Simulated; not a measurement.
A nudged elastic band was laid between two geometries of C3H12BNSi (18 atoms, charge 0, multiplicity 1).

Level of theory: RKS BHLYP-D4/STO-3G.

```yaml
movable_images: 5
climbing_image: yes
spring: 5.0 eV/Å²
optimiser: quadratic models (default)
start_path: through a guess of the saddle point
force_threshold: 0.05 eV/Å
iteration_limit: 60
end_points: relaxed
```

First end point:

```xyz
18
Properties=species:S:1:pos:R:3
C -1.198 -1.108 -0.123
N 0.187 -0.728 0.297
C 0.993 -1.980 0.443
C 0.802 0.142 -0.767
B 0.296 1.629 -0.785
Si -0.622 2.443 0.747
H -1.647 -1.736 0.652
H -1.220 -1.660 -1.075
H -1.805 -0.206 -0.234
H 1.066 -2.558 -0.490
H 2.004 -1.717 0.768
H 0.533 -2.613 1.208
H 1.876 0.228 -0.533
H 0.756 -0.334 -1.760
H 0.561 2.253 -1.736
H -1.981 1.990 0.803
H 0.016 2.093 1.980
H -0.653 3.872 0.658
```

Last end point:

```xyz
18
Properties=species:S:1:pos:R:3
C -1.207 -1.108 -0.020
N 0.202 -0.719 0.303
C 1.015 -1.968 0.434
C 0.749 0.119 -0.822
B 0.245 1.607 -0.848
Si -0.565 2.462 0.721
H -1.607 -1.712 0.800
H -1.288 -1.688 -0.952
H -1.819 -0.207 -0.119
H 2.044 -1.698 0.689
H 0.603 -2.579 1.243
H 1.030 -2.572 -0.486
H 1.836 0.210 -0.658
H 0.641 -0.384 -1.796
H 0.443 2.203 -1.832
H -1.915 2.010 0.887
H 0.161 2.147 1.915
H -0.606 3.889 0.595
```

What changes between the two ends?

No bond is made or broken. The dihedral C4–N2–C3–H10 goes from -59 to 62°. The two ends are copies of one structure, up to a mirror image or an exchange of like atoms.

Give the energies along the band, and the barrier.

It converged. The highest image is number 3 of 0 to 6, 0.184 eV above the ends, which have the same energy within 2 meV. A vibrational analysis at the climbing image gives one clearly imaginary mode, 269i cm⁻¹: a first-order saddle point. Limits of this set-up: minimal basis.

```json
{"image": "0", "path coordinate (Å)": "0.00", "energy (eV)": "0.000", "dihedral C4–N2–C3–H10 (°)": "-59"}
{"image": "1", "path coordinate (Å)": "0.72", "energy (eV)": "0.017", "dihedral C4–N2–C3–H10 (°)": "-48"}
{"image": "2", "path coordinate (Å)": "1.43", "energy (eV)": "0.119", "dihedral C4–N2–C3–H10 (°)": "-24"}
{"image": "3", "path coordinate (Å)": "2.15", "energy (eV)": "0.184", "dihedral C4–N2–C3–H10 (°)": "1"}
{"image": "4", "path coordinate (Å)": "2.79", "energy (eV)": "0.130", "dihedral C4–N2–C3–H10 (°)": "24"}
{"image": "5", "path coordinate (Å)": "3.44", "energy (eV)": "0.034", "dihedral C4–N2–C3–H10 (°)": "46"}
{"image": "6", "path coordinate (Å)": "4.09", "energy (eV)": "0.000", "dihedral C4–N2–C3–H10 (°)": "62"}
```

What is the geometry of the highest image?


```xyz
18
Properties=species:S:1:pos:R:3:forces:R:3
C -1.226 -1.105 -0.085 0.00 0.00 0.00
N 0.173 -0.723 0.273 0.00 0.00 0.00
C 0.995 -1.968 0.497 0.00 0.00 0.00
C 0.755 0.118 -0.829 0.01 0.00 0.00
B 0.264 1.611 -0.851 0.00 0.00 0.00
Si -0.558 2.455 0.717 0.01 0.00 0.00
H -1.663 -1.682 0.735 0.00 0.00 0.00
H -1.289 -1.705 -1.006 0.00 0.00 0.00
H -1.823 -0.199 -0.224 0.00 0.00 0.00
H 1.855 -2.006 -0.178 0.00 0.00 0.00
H 1.370 -1.983 1.528 0.00 0.00 0.00
H 0.403 -2.875 0.339 0.00 0.00 0.00
H 1.837 0.206 -0.639 0.00 0.00 0.00
H 0.669 -0.371 -1.813 0.00 0.00 0.00
H 0.503 2.218 -1.819 0.00 0.00 0.00
H -1.808 1.839 1.049 0.00 0.00 0.00
H 0.315 2.332 1.847 0.00 0.00 0.00
H -0.809 3.850 0.512 0.00 0.00 0.00
```

What are the harmonic wavenumbers there?

269i, 42, 73, 134, 154, 265, 313, 384, 448, 528, 559, 685, 723, 787, 903, 998, 1034, 1096, 1157, 1166, 1169, 1192, 1217, 1253, 1280, 1342, 1426, 1434, 1529, 1639, 1665, 1687, 1730, 1734, 1742, 1746, 2746, 2793, 2796, 3118, 3370, 3387, 3408, 3469, 3554, 3573, 3591, 3605 cm⁻¹.

Run time: 5.7 min on 1 thread of Intel(R) Xeon(R) Platinum 8488C (Sapphire Rapids), on a shared host, peak memory 0.15 GiB.
